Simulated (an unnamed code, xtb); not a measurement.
Final energies of C4H6Si, multiplicity 1 in kcal/mol relative to the start "C1=CC[Si]C1", each level at its own relaxed geometry (xtb for GFN2-xTB, else the unnamed code in def2-TZVP; the unnamed code runs restricted). Saddle points were followed down their imaginary modes. A star marks a level that ends at another structure (bonds, symmetry or shape) than B3LYP (VWN5)-D3(BJ). These are local relaxations, not a global search.

Each isomer stands in the conformation that its start led to.

The structure taken as zero, at B3LYP (VWN5)-D3(BJ)/def2-TZVP:

```xyz
11

C     -0.7666     0.7010     0.3091
C      0.4573     0.9723    -0.1413
C      1.3334    -0.1951    -0.5059
Si     0.3340    -1.8070    -0.1812
C     -1.1591    -0.7478     0.4113
H     -1.4589     1.4880     0.5930
H      0.8157     1.9923    -0.2440
H      1.6646    -0.1640    -1.5542
H      2.2722    -0.2142     0.0667
H     -2.0501    -0.9876    -0.1872
H     -1.4425    -1.0379     1.4336
```
Charge 0, spin multiplicity 1.

```csv
start,ends at B3LYP (VWN5)-D3(BJ) as,GFN2-xTB,B3LYP (VWN5)-D3(BJ)
C#C/C=[SiH]/C,same bonds (Cs),27.2,20.4
C=C[SiH]1C=C1,same bonds (Cs),46.1,13.2
C=C1CC1=[SiH2],same bonds (Cs),23.1,38.8
C1=CC[Si]C1,same bonds (C2v),0.0,0.0
C#C[Si]CC,same bonds (C1),33.0,24.0
C1=CC[SiH]=C1,same bonds (C1),1.1*,0.7
[CH]C(=C)C=[SiH2],[SiH2]=CC1=CC1 (Cs),34.4,48.5
[SiH3]C1=CC=C1,same bonds (Cs),35.8,49.8
```

* C1=CC[SiH]=C1, GFN2-xTB: same bonds (Cs); against B3LYP (VWN5)-D3(BJ): sorted bond angles differing by up to 14°; C–C–Si–H torsions 180° against 156/157°.
